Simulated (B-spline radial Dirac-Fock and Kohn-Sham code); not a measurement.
**Relativistic shifts of the levels of Rf⁷³⁺**

System: the Rf⁷³⁺ ion, configuration 1s2 2s2 2p6 3s2 3p6 3d10 4s2 4p1 (predicted ground configuration).

Both columns are ΔSCF binding energies of the configuration average from a radial finite-basis atomic code: non-relativistic Hartree-Fock with a point nucleus, and Dirac-Fock with a finite nucleus and the Coulomb interaction alone, averaged over the two j levels with weights 2j+1.

| shell | Hartree-Fock (eV) | Dirac-Fock (eV) | shift (eV) | shift (%) |
| --- | --- | --- | --- | --- |
| 1s | 135273.8 | 163125.6 | +27851.82 | +20.59 |
| 2s | 28217.5 | 36223.6 | +8006.05 | +28.37 |
| 2p | 27545.8 | 30430.2 | +2884.40 | +10.47 |
| 3s | 10762.5 | 13026.5 | +2264.01 | +21.04 |
| 3p | 10441.2 | 11386.8 | +945.62 | +9.06 |
| 3d | 9872.3 | 9949.1 | +76.81 | +0.78 |
| 4s | 5541.0 | 6394.6 | +853.62 | +15.41 |
| 4p | 5411.4 | 5795.3 | +383.93 | +7.09 |

Relativity binds 1s, 2s, 2p, 3s, 3p, 3d, 4s, 4p more strongly, among those listed most of all 2s in relative terms.

Values without a named source are computed, but for edge energies of neutral atoms, which are taken from tables.
